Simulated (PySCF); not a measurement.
Someone meant to run B3LYP/6-31G, TDA (PySCF) on CH3S (SMILES C[S]), doublet, at a GFN2-xTB geometry.

The PySCF input:
```python
from pyscf import gto, scf, dft, tdscf

mol = gto.Mole()
mol.atom = '''
    C     0.01437225    1.10467196    0.00732222
    S    -0.00894335   -0.68739846   -0.00455636
    H     1.04719307    1.44329523    0.02596812
    H    -0.50936900    1.45780609    0.89203890
    H    -0.48096403    1.46924225   -0.88903858
'''
mol.basis = '6-31g'
mol.spin = 1
mol.verbose = 4
mol.build()

mf = dft.UKS(mol)
mf.xc = 'b3lyp'
mf.kernel()
td = mf.TDA()
td.nstate = 5
td.kernel()
td.analyze()
```

Output, abridged:

```
PySCF version 2.14.0

[INPUT] verbose = 4
[INPUT] num. atoms = 5
[INPUT] num. electrons = 25
[INPUT] charge = 0
[INPUT] spin (= nelec alpha-beta = 2S) = 1
[INPUT] symmetry False subgroup None
[INPUT] Mole.unit = angstrom
[INPUT] Symbol           X                Y                Z      unit          X                Y                Z       unit  Magmom
[INPUT]  1 C      0.014372250000   1.104671960000   0.007322220000 AA    0.027159616294   2.087527461886   0.013836990424 Bohr   0.0
[INPUT]  2 S     -0.008943350000  -0.687398460000  -0.004556360000 AA   -0.016900482136  -1.298994827848  -0.008610272525 Bohr   0.0
[INPUT]  3 H      1.047193070000   1.443295230000   0.025968120000 AA    1.978908101842   2.727432701591   0.049072634770 Bohr   0.0
[INPUT]  4 H     -0.509369000000   1.457806090000   0.892038900000 AA   -0.962567906344   2.754854252823   1.685709213458 Bohr   0.0
[INPUT]  5 H     -0.480964030000   1.469242250000  -0.889038580000 AA   -0.908890292467   2.776465463140  -1.680039430372 Bohr   0.0

nuclear repulsion = 48.6782671624157
number of shells = 18
number of NR pGTOs = 80
number of NR cGTOs = 28
basis = 6-31g
ecp = {}

******** <class 'pyscf.dft.uks.UKS'> ********
method = UKS
initial guess = minao
damping factor = 0
level_shift factor = 0
DIIS = <class 'pyscf.scf.diis.CDIIS'>
diis_start_cycle = 1
diis_space = 8
diis_damp = 0
SCF conv_tol = 1e-09
SCF conv_tol_grad = None
SCF max_cycles = 50
direct_scf = True
direct_scf_tol = 1e-13
number electrons alpha = 13  beta = 12
XC library pyscf.dft.libxc version 7.1.2
    S. Lehtola, C. Steigemann, M. J. T. Oliveira, and M. A. L. Marques,  SoftwareX 7, 1–5 (2018)
XC functionals = b3lyp
    P. J. Stephens, F. J. Devlin, C. F. Chabalowski, and M. J. Frisch,  J. Phys. Chem. 98, 11623 (1994)
radial grids:
    Treutler-Ahlrichs [JCP 102, 346 (1995); DOI:10.1063/1.469408] (M4) radial grids

becke partition: Becke, JCP 88, 2547 (1988); DOI:10.1063/1.454033
pruning grids: <function nwchem_prune>
grids dens level: 3
symmetrized grids: False
atomic radii adjust function: <function treutler_atomic_radii_adjust>
small_rho_cutoff = 0
Set gradient conv threshold to 3.16228e-05
tot grids = 62424
init E= -438.022494381626

cycle= 1 E= -438.021061229426  delta_E= 0.00143  |g|= 0.113  |ddm|= 1.48
cycle= 2 E= -438.025151354093  delta_E= -0.00409  |g|= 0.0972  |ddm|= 0.322
cycle= 3 E= -438.030293556441  delta_E= -0.00514  |g|= 0.018  |ddm|= 0.109
cycle= 4 E= -438.03048557229  delta_E= -0.000192  |g|= 0.00644  |ddm|= 0.0374
cycle= 5 E= -438.030517506178  delta_E= -3.19e-05  |g|= 0.000876  |ddm|= 0.0111
cycle= 6 E= -438.030518640013  delta_E= -1.13e-06  |g|= 0.000177  |ddm|= 0.00254
cycle= 7 E= -438.030518709241  delta_E= -6.92e-08  |g|= 3.62e-05  |ddm|= 0.000738
cycle= 8 E= -438.03051871203  delta_E= -2.79e-09  |g|= 8.71e-06  |ddm|= 0.000149
cycle= 9 E= -438.030518712168  delta_E= -1.37e-10  |g|= 2.27e-06  |ddm|= 3.04e-05
Extra cycle  E= -438.030518712198  delta_E= -3.05e-11  |g|= 1.3e-06  |ddm|= 1.56e-05
converged SCF energy = -438.030518712198  <S^2> = 0.75101237  2S+1 = 2.0010121
<class 'pyscf.tdscf.uks.TDA'> does not have attributes  nstate

******** <class 'pyscf.tdscf.uks.TDA'> for <class 'pyscf.dft.uks.UKS'> ********
nstates = 3
deg_eia_thresh = 1.000e-03
wfnsym = None
conv_tol = 1e-05
eigh lindep = 1e-12
eigh level_shift = 0
eigh max_cycle = 100

Excitation energies (eV)
[3.78173268 6.12944623 6.52224427]

** Excitation energies and oscillator strengths **
Excited State   1:      3.78173 eV    327.85 nm  f=0.0083
      11b ->   13b      0.99851
Excited State   2:      6.12945 eV    202.28 nm  f=0.0001
      13a ->   14a      0.60874
      13a ->   15a     -0.11165
      12b ->   14b     -0.76954
      12b ->   15b      0.15112
Excited State   3:      6.52224 eV    190.09 nm  f=0.0014
      10b ->   13b     -0.99869

** Transition electric dipole moments (AU) **
state          X           Y           Z        Dip. S.      Osc.
  1        -0.2715      0.0033     -0.1261      0.0896      0.0083
  2        -0.0114      0.0028      0.0243      0.0007      0.0001
  3        -0.0673     -0.0000     -0.0656      0.0088      0.0014

** Transition velocity dipole moments (imaginary part, AU) **
state          X           Y           Z        Dip. S.      Osc.
  1        -0.0604      0.0012     -0.0281      0.0044      0.0213
  2         0.0022      0.0000     -0.0048      0.0000      0.0001
  3        -0.0062      0.0000     -0.0064      0.0001      0.0002

** Transition magnetic dipole moments (imaginary part, AU) **
state          X           Y           Z
  1        -0.4259      0.0046      0.9172
  2         0.0911     -0.0003      0.0423
  3        -0.0020      0.0863      0.0006
```

### Question
Find the mistake and give the fix.

### Answer
td.nstate is no attribute, so the default of three states ran. The run ends without an error and gives excitation energies of 3.78, 6.13, 6.52 eV, where the correct input gives 3.78, 6.13, 6.52, 6.76, 6.90 eV. Mend: td.nstates.
```diff
 td = mf.TDA()
-td.nstate = 5
+td.nstates = 5
 td.kernel()
```
